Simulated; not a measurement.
Reactions of `CO[SiH2][O][GeH3]`.

Calculated with an electronic-structure code (gas phase, PBE0-D4/def2-TZVP geometries, no zero-point term in ΔE). CCSD(T)/CBS adds triple-zeta CCSD(T) − MP2 to the extrapolated MP2 energy (def2 sets, frozen cores). This one scheme is used for every species. DFT in def2-TZVPP. Elements past krypton have def2 core potentials. For Cd, Ge, In, Mg, Sn, W outer-core shells are correlated without core-valence functions, which leaves a few kJ/mol of doubt a bond. Scalar relativity is left out up to krypton. Each species was taken in one conformer, which may not be the lowest.

```tsv
reaction	CCSD(T)/CBS(def2) (kcal/mol)
`CO[SiH2][O][GeH3]` + `O[SiH2]S` → `CO[SiH2]S[SiH2]O` + `[OH][GeH3]`	10.2
`CO[SiH2][O][GeH3]` + `[SH][Mg][Cl]` → `Cl[SiH2][O][GeH3]` + `C[O][Mg][SH]`	?
`CO[SiH2][O][GeH3]` + `[CH3][W]([NH2])(=[O])=[S]` → `C[SiH2][O][GeH3]` + `C[O][W]([NH2])(=[O])=[S]`	-0.5
`CO[SiH2][O][GeH3]` + `NCN` → `N[SiH2][O][GeH3]` + `COCN`	7.5
`CO[SiH2][O][GeH3]` + `OB(O)S` → `COB(O)S` + `O[SiH2][O][GeH3]`	-3.1
`CO[SiH2][O][GeH3]` + `C[CH2][SnH3]` → `CO[SiH2][SnH3]` + `CC[O][GeH3]`	?
`CO[SiH2][O][GeH3]` + `[CH3][In]([CH3])[F]` → `[CH3][In]([F])[GeH3]` + `CO[SiH2]OC`	15.1
`CO[SiH2][O][GeH3]` + `[OH][Cd][OH]` → `O[SiH2][O][GeH3]` + `C[O][Cd][OH]`	?
`CO[SiH2][O][GeH3]` + `CC[NH][GeH3]` → `CO[SiH2][NH][GeH3]` + `CC[O][GeH3]`	13.8
`CO[SiH2][O][GeH3]` + `O[SiH](O)O[SiH](F)F` → `F[SiH](F)[O][GeH3]` + `CO[SiH2]O[SiH](O)O`	-2.6
```

(1) Fill in the missing values. (Estimate.)

Largest T1 diagnostic: 0.022, for `[CH3][W]([NH2])(=[O])=[S]`.

## Answers

(1) Computed: `CO[SiH2][O][GeH3]` + `[SH][Mg][Cl]` → `Cl[SiH2][O][GeH3]` + `C[O][Mg][SH]`: +18.3 kcal/mol; `CO[SiH2][O][GeH3]` + `C[CH2][SnH3]` → `CO[SiH2][SnH3]` + `CC[O][GeH3]`: +39.0 kcal/mol; `CO[SiH2][O][GeH3]` + `[OH][Cd][OH]` → `O[SiH2][O][GeH3]` + `C[O][Cd][OH]`: +2.0 kcal/mol.

Wall times of runs on species here (4 to 15 atoms): PBE0-D4/def2-TZVPP single point (29 runs), 0.4 to 15 s each on 2 to 4 threads, plus one NVIDIA H100 GPU for 6 of the runs; PBE0-D4/def2-TZVP vibrational analysis (21 runs), 11 s to 7.6 min each on 2 to 4 threads, plus one NVIDIA H100 GPU for 3 of the runs. They ran on various AMD EPYC, Arm Neoverse and Intel Xeon processors (where recorded). Some hosts and some GPUs were shared, so the times are rough. The program was a development build.
